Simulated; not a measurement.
As+, configuration [Ar] 3d10 4s2 4p2.

Method: scalar-relativistic Kohn-Sham, exchange-only r2SCAN, spin-polarised, spherical densities, finite nucleus; open shells are filled with parallel spins first; meta-GGA in the generalised Kohn-Sham scheme; Fermi nuclear charge, rms radius 4.0968 fm; computed with a radial shooting solver on a logarithmic mesh with Libxc functionals.

Energy parts (eV):
part                   energy
total              -61479.082
kinetic             62703.127
electron-nucleus  -147967.209
Hartree             26020.585
exchange            -2235.585

Orbitals (lengths in bohr, moments of r in powers of bohr):
orbital  occ.  eigenvalue (eV)      <r>
1s up       1        -11761.69  0.04550
1s down     1        -11761.55  0.04550
2s up       1        -1508.876   0.2025
2s down     1        -1508.874   0.2025
2p up       3        -1321.946   0.1772
2p down     3        -1321.857   0.1772
3s up       1        -205.1128   0.5970
3s down     1        -205.0020   0.5971
3p up       3        -146.3166   0.6165
3p down     3        -146.1798   0.6162
3d up       5         -50.1571   0.6792
3d down     5         -49.8970   0.6739
4s up       1         -24.2300    1.910
4s down     1         -21.1264    1.884
4p up       2         -13.7980    2.299
4p down     0         -10.3958    2.261

The highest occupied level is 4p up at -13.798 eV. Spin moment in Bohr magnetons: 2. Summed over all electrons, <r^2> = 30.04 bohr^2, which gives a Langevin (diamagnetic) susceptibility term of -23.8 x 10^-6 cm^3/mol.

Cost: the calculation behind this needed 0.15 s on one thread (processor not recorded).
